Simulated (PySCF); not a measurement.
## [C6H13OS]+, charge +1

Geometry:
```json
{"atom": "C1", "x (Å)": "-0.609", "y (Å)": "-2.295", "z (Å)": "0.972"}
{"atom": "C2", "x (Å)": "-1.133", "y (Å)": "-0.956", "z (Å)": "0.471"}
{"atom": "C3", "x (Å)": "-0.139", "y (Å)": "0.159", "z (Å)": "0.442"}
{"atom": "C4", "x (Å)": "1.173", "y (Å)": "0.070", "z (Å)": "1.099"}
{"atom": "S5", "x (Å)": "1.629", "y (Å)": "-0.513", "z (Å)": "-0.581"}
{"atom": "C6", "x (Å)": "2.170", "y (Å)": "1.030", "z (Å)": "-1.342"}
{"atom": "O7", "x (Å)": "-0.464", "y (Å)": "1.357", "z (Å)": "0.015"}
{"atom": "C8", "x (Å)": "-1.639", "y (Å)": "1.573", "z (Å)": "-0.767"}
{"atom": "H9", "x (Å)": "0.237", "y (Å)": "-2.636", "z (Å)": "0.379"}
{"atom": "H10", "x (Å)": "-1.398", "y (Å)": "-3.036", "z (Å)": "0.885"}
{"atom": "H11", "x (Å)": "-0.317", "y (Å)": "-2.248", "z (Å)": "2.018"}
{"atom": "H12", "x (Å)": "-1.949", "y (Å)": "-0.621", "z (Å)": "1.124"}
{"atom": "H13", "x (Å)": "-1.565", "y (Å)": "-1.088", "z (Å)": "-0.526"}
{"atom": "H14", "x (Å)": "1.645", "y (Å)": "1.010", "z (Å)": "1.362"}
{"atom": "H15", "x (Å)": "1.305", "y (Å)": "-0.703", "z (Å)": "1.845"}
{"atom": "H16", "x (Å)": "3.096", "y (Å)": "1.355", "z (Å)": "-0.877"}
{"atom": "H17", "x (Å)": "1.396", "y (Å)": "1.787", "z (Å)": "-1.235"}
{"atom": "H18", "x (Å)": "2.341", "y (Å)": "0.817", "z (Å)": "-2.393"}
{"atom": "H19", "x (Å)": "-2.538", "y (Å)": "1.348", "z (Å)": "-0.193"}
{"atom": "H20", "x (Å)": "-1.622", "y (Å)": "0.977", "z (Å)": "-1.681"}
{"atom": "H21", "x (Å)": "-1.627", "y (Å)": "2.632", "z (Å)": "-1.018"}
```

Total charge +1.

Method used: GIAO B97-2/pcSseg-1 magnetisability, rotational g tensor and spin-rotation constants, non-relativistic, gas phase (PySCF). Geometry: GFN2-xTB.

For an ion the centre-of-mass motion in the field is neglected.

(1) What are the magnetisability and the molar susceptibility?

(2) Split it along the inertial axes a, b, c into diamagnetic and paramagnetic parts about the centre of mass, with the quadrupole moment.

(3) And the rotational g tensor?

## Answers

(1) Isotropic -1561 × 10⁻³⁰ J/T², or -94.0 × 10⁻⁶ cm³/mol; principal values -1633, -1560, -1490 × 10⁻³⁰ J/T², anisotropy 124 × 10⁻³⁰ J/T² (root of half the summed squared differences of the principal values). The susceptibility is in cgs units.

(2) 
| axis | χ (10⁻⁶ cm³/mol) | diamagnetic (10⁻⁶ cm³/mol) | paramagnetic (10⁻⁶ cm³/mol) | summed x² of all electrons (Å²) | quadrupole Θ (D Å) |
| --- | --- | --- | --- | --- | --- |
| a | -93.3 | -763.4 | 670.0 | 166.1 | +8.90 |
| b | -94.5 | -878.4 | 783.9 | 139.0 | +0.37 |
| c | -94.1 | -1294.7 | 1200.6 | 40.9 | -9.27 |

Anisotropies 2χaa − χbb − χcc = +2.0 and 2χbb − χaa − χcc = -1.6 × 10⁻⁶ cm³/mol. Θ is traceless in Buckingham's convention.

(3) 
| axis | rotational constant (GHz) | g | nuclear part | electronic part |
| --- | --- | --- | --- | --- |
| a | 1.8971 | +0.0092 | 0.6063 | -0.5972 |
| b | 1.6217 | +0.0126 | 0.6098 | -0.5972 |
| c | 1.0440 | +0.0107 | 0.5995 | -0.5888 |

Asymmetric top; isotopes 12C, 1H, 16O, 32S; no vibrational averaging.

The PySCF run behind this (21 atoms in its input) took 82 s of wall time on one thread of Arm Neoverse N1, with a peak memory of 1 GiB. The host was shared with other jobs.
